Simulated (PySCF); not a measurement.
Family: molecular n-dopants and donors. All species are isolated molecules in the gas phase. Each species was relaxed from one start; no search for lower structures was made at this level. Strings in code marks are SMILES.

The vertical ionisation energy (Delta-SCF) from two functionals at the same geometries (B3LYP-D3(BJ)/def2-SVP), both in PySCF: PBE-D3(BJ)/def2-SVP and PBE0-D3(BJ)/def2-SVP. Delta-SCF ions had no search for a lower state. 

```tsv
species	PBE0-D3(BJ)/def2-SVP (eV)
TTF `C1=CSC(=C2SC=CS2)S1`	6.43
dihydrodimethylphenazine `CN1c2ccccc2N(C)c2ccccc21`	6.18
dipyranylidene `C1=CC(=C2C=COC=C2)C=CO1`	6.22
```

**Question.** What does PBE-D3(BJ)/def2-SVP give for each?

**Answer.** 
- TTF `C1=CSC(=C2SC=CS2)S1`: 6.17
- dihydrodimethylphenazine `CN1c2ccccc2N(C)c2ccccc21`: 6.02
- dipyranylidene `C1=CC(=C2C=COC=C2)C=CO1`: 6.10
Over these rows, drawn at random from the members with no instability flagged (it was tested for open shells, ions and some series alone), PBE minus PBE0-D3(BJ): mean -0.18 eV, from -0.26 eV to -0.12 eV.
